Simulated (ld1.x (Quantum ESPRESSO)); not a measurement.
## A failed generation for radon (Rn)

Input:

```
&input
   title='Rn', zed=86., rel=1, dft='PZ', iswitch=3,
   config='[Xe] 4f14 5d10 6s2 6p6',
   nld=3, rlderiv=2.45, eminld=-5.0, emaxld=5.0, deld=0.02
 /
 &inputp
   pseudotype=3, tm=.true., lloc=-1, rcloc=1.85,
   nlcc=.false.,
   which_augfun='PSQ', rmatch_augfun=0.65,
   file_pseudopw='Rn.UPF', file_wfcaegen='ae.wfc', file_wfcncgen='nc.wfc', file_beta='beta', file_chi='chi', file_wfcusgen='us.wfc'
 /
6
6S  1  0   2.00   0.00  1.40  1.80  0.0
6S  1  0   0.00   0.25  1.40  1.80  0.0
6P  2  1   6.00   0.00  1.95  2.25  0.0
6P  2  1   0.00  -0.10  1.95  2.25  0.0
5D  3  2  10.00   0.00  0.84  0.88  0.0
5D  3  2   0.00   1.80  0.84  0.88  0.0
 &test
   configts(1)='5d10 6s2 6p6'
 /
```

```bash
ld1.x < Rn.in > Rn.out
```

End of the output:

```
      Wfc-us  6S rcutus= 1.814  Estimated cut-off energy=    14.19 Ry
      Wfc-us  6S rcutus= 1.814  Estimated cut-off energy=    17.58 Ry
      Wfc-us  6P rcutus= 2.272  Estimated cut-off energy=    14.85 Ry
      Wfc-us  6P rcutus= 2.272  Estimated cut-off energy=    15.75 Ry
      Wfc-us  5D rcutus= 0.879  Estimated cut-off energy=   141.50 Ry
      Wfc-us  5D rcutus= 0.879  Estimated cut-off energy=   149.43 Ry

     Q pseudized with Bessel functions
     Expected ecutrho=     919.2501 due to l1=  2   l2=  2

 %%%%%%%%%%%%%%%%%%%%%%%%%%%%%%%%%%%%%%%%%%%%%%%%%%%%%%%%%%%%%%%%%%%%%%%%%%%%%%
     Error in routine chargeps (1):
     negative rho
 %%%%%%%%%%%%%%%%%%%%%%%%%%%%%%%%%%%%%%%%%%%%%%%%%%%%%%%%%%%%%%%%%%%%%%%%%%%%%%

     stopping ...
```

Problem. Why did it fail, and what change makes it run?

Solution. The run stopped because the spherical valence density built from the smooth waves and the augmentation charge turned negative at some radius. A run that differs only in the following succeeds: waves 5d (bound): rcut 0.85, rcutus 1.15 bohr; 5d channel at 1.8 Ry: rcut 0.85, rcutus 1.15 bohr. Other answers can fit too; this one was computed.

Of two timed runs behind this (1 unconverged or failed), the shorter lasted 0.13 s of wall time and the longer 1.6 s, on one thread (processor not recorded). The version of Quantum ESPRESSO was 7.5.
